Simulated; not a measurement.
`BO[SiH](C)F` + `BS` → `C[SiH](F)BS` + `BO`  (formal exchange of groups at the Si–O bond)

Isolated molecules relaxed with PBE0-D4/def2-TZVP; ΔE leaves out vibrations. CCSD(T)/CBS is the MP2 limit (def2-TZVPP, def2-QZVPP) plus CCSD(T) − MP2 in def2-TZVPP, frozen cores. This one scheme is used for every species. Functionals use def2-TZVPP. B3LYP here is the variant with VWN-RPA as its local correlation; programs differ in this. Each species was taken in one conformer, which may not be the lowest.

```
             level  ΔE (kcal/mol)  difference from CCSD(T)/CBS
         r2SCAN-D4           29.5                         -0.8
           PBE0-D4           26.9                         -3.4
           ωB97X-V           30.0                         -0.3
            r2SCAN           29.7                         -0.6
             B3LYP           30.9                          0.6
SCS-MP2/def2-TZVPP           32.4                          2.1
     HF/def2-QZVPP           37.7                          7.4
    MP2/def2-QZVPP           31.8                          1.5
      HF/CBS(def2)           37.8                          7.5
     MP2/CBS(def2)           31.6                          1.3
       CCSD(T)/CBS           30.3                            0
```

Largest T1 diagnostic among the species: 0.015.

In def2-TZVPP, CCSD(T) changes the Hartree–Fock value by −6.9 kcal/mol (the triples alone add −1.0 kcal/mol) and MP2 changes it by −5.6 kcal/mol. From PBE to PBE0 (25 % exact exchange), in def2-TZVPP and without D4, ΔE moves by +2.2 kcal/mol.

CCSD(T)/CBS has its own doubt, a few kJ/mol and more with outer-core shells, so smaller differences from it don't rank the levels.

Wall-clock times of runs on species here (5 to 11 atoms): PBE0-D4/def2-TZVPP single point (4 runs), 0.55 to 2.4 s each on 2 to 4 threads; wB97X-V/def2-TZVPP single point (4 runs), 1.6 to 6.5 s each on 2 to 4 threads; MP2/def2-QZVPP single point (2 runs), 14 to 18 s each on 4 threads; CCSD(T)/def2-QZVPP single point (2 runs), 12 to 37 s each on 2 threads. They ran on various AMD EPYC, Arm Neoverse and Intel Xeon processors (where recorded). Some hosts were shared with other jobs. The program was a development build.
